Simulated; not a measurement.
The lawrencium ion Lr4+, 99 electrons, occupied as [Rn] 5f13. All-electron calculation, scalar-relativistic Kohn-Sham, RPBE, spin-polarised, spherical densities, point nucleus; open shells are filled with parallel spins first (spin-orbit coupling, left out, can overturn this in heavy ions). Program: a radial shooting solver on a logarithmic mesh with Libxc functionals.

Normalised radial functions P(r) = r R(r), r in bohr:

| r | 5d down | 6p up |
|---|---|---|
| 0.0005617 | 0.0000 | 0.0015 |
| 0.0006486 | 0.0000 | 0.0019 |
| 0.0007491 | 0.0000 | 0.0024 |
| 0.0008721 | 0.0000 | 0.0030 |
| 0.001007 | 0.0001 | 0.0038 |
| 0.001163 | 0.0001 | 0.0047 |
| 0.001343 | 0.0001 | 0.0059 |
| 0.001551 | 0.0002 | 0.0073 |
| 0.001792 | 0.0002 | 0.0091 |
| 0.002069 | 0.0003 | 0.0114 |
| 0.002409 | 0.0005 | 0.0143 |
| 0.002782 | 0.0007 | 0.0178 |
| 0.003213 | 0.0011 | 0.0220 |
| 0.00371 | 0.0015 | 0.0272 |
| 0.004285 | 0.0022 | 0.0336 |
| 0.004949 | 0.0033 | 0.0412 |
| 0.005715 | 0.0047 | 0.0504 |
| 0.006653 | 0.0069 | 0.0618 |
| 0.007684 | 0.0099 | 0.0745 |
| 0.008874 | 0.0142 | 0.0891 |
| 0.01025 | 0.0203 | 0.1054 |
| 0.01184 | 0.0288 | 0.1231 |
| 0.01367 | 0.0405 | 0.1415 |
| 0.01579 | 0.0565 | 0.1597 |
| 0.01838 | 0.0795 | 0.1767 |
| 0.02122 | 0.1085 | 0.1884 |
| 0.02451 | 0.1459 | 0.1931 |
| 0.02831 | 0.1931 | 0.1874 |
| 0.03269 | 0.2505 | 0.1679 |
| 0.03776 | 0.3174 | 0.1318 |
| 0.0436 | 0.3909 | 0.0778 |
| 0.05076 | 0.4693 | 0.0030 |
| 0.05862 | 0.5340 | -0.0790 |
| 0.0677 | 0.5756 | -0.1610 |
| 0.07819 | 0.5770 | -0.2278 |
| 0.0903 | 0.5207 | -0.2614 |
| 0.1043 | 0.3931 | -0.2452 |
| 0.1204 | 0.1909 | -0.1701 |
| 0.1402 | -0.0882 | -0.0326 |
| 0.1619 | -0.3774 | 0.1274 |
| 0.187 | -0.6339 | 0.2741 |
| 0.216 | -0.7907 | 0.3576 |
| 0.2494 | -0.7880 | 0.3369 |
| 0.288 | -0.5944 | 0.1986 |
| 0.3327 | -0.2238 | -0.0302 |
| 0.3873 | 0.2879 | -0.2964 |
| 0.4473 | 0.7811 | -0.4810 |
| 0.5165 | 1.1726 | -0.5231 |
| 0.5965 | 1.3828 | -0.3894 |
| 0.6889 | 1.3873 | -0.1047 |
| 0.7956 | 1.2207 | 0.2581 |
| 0.9189 | 0.9553 | 0.6072 |
| 1.07 | 0.6537 | 0.8753 |
| 1.235 | 0.4071 | 0.9902 |
| 1.427 | 0.2258 | 0.9675 |
| 1.648 | 0.1105 | 0.8371 |
| 1.903 | 0.0470 | 0.6463 |
| 2.198 | 0.0171 | 0.4460 |
| 2.538 | 0.0052 | 0.2752 |
| 2.955 | 0.0012 | 0.1445 |
| 3.412 | 0.0002 | 0.0671 |
| 3.941 | 0.0000 | 0.0262 |
| 4.551 | 0.0000 | 0.0084 |

5d down: eigenvalue -202.16 eV, 2 radial nodes at r = 0.134, 0.356 bohr, <r> = 0.700 bohr, 90 % of the charge inside 1.01 bohr. 6p up: eigenvalue -70.620 eV, 4 radial nodes at r = 0.0510, 0.145, 0.327, 0.719 bohr, <r> = 1.44 bohr, 90 % of the charge inside 2.06 bohr.

The calculation behind this took 0.49 s of wall time on one thread (processor not recorded).
